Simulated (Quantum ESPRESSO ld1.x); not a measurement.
The numbers below are computed, except where a source is named.
U16+, configuration [Xe] 4f14 5d8. Level of theory: scalar-relativistic Kohn-Sham, LDA (Slater exchange, Perdew-Zunger correlation), spin-polarised, spherical densities, point nucleus; open shells are filled with parallel spins first (ld1.x of Quantum ESPRESSO 7.5).

Unscreened Slater integrals over Kohn-Sham orbitals (eV). They are taken over the spin-up orbitals. Empty in this configuration: 6p, 6s.

integral,value
"F0(6p,6p)",18.035
"F2(6p,6p)",9.8467
"F0(6p,6s)",18.895
"G1(6p,6s)",12.196
"F0(6p,5d)",21.177
"F2(6p,5d)",8.3837
"G1(6p,5d)",2.4874
"G3(6p,5d)",2.5291
"F0(6p,5p)",21.702
"F2(6p,5p)",7.7204
"G0(6p,5p)",1.4709
"G2(6p,5p)",2.0736
"F0(6s,6s)",19.986
"F0(6s,5d)",22.900
"G2(6s,5d)",4.0700
"F0(6s,5p)",23.529
"G1(6s,5p)",2.4620
"F0(5d,5d)",29.683
"F2(5d,5d)",15.865
"F4(5d,5d)",10.910
"F0(5d,5p)",31.362
"F2(5d,5p)",16.585
"G1(5d,5p)",20.767
"G3(5d,5p)",13.189
"F0(5p,5p)",33.480
"F2(5p,5p)",18.113

Derived for the open shells (J is the average intra-shell exchange parameter used in DFT+U). 5d: Racah B = F2/49 - 5 F4/441 = 0.2001 eV, C = 35 F4/441 = 0.8659 eV, C/B = 4.33, F4/F2 = 0.688, J = (F2 + F4)/14 = 1.912 eV.

Timing: the calculation behind this needed 0.92 s (wall time) on one thread (processor not recorded).
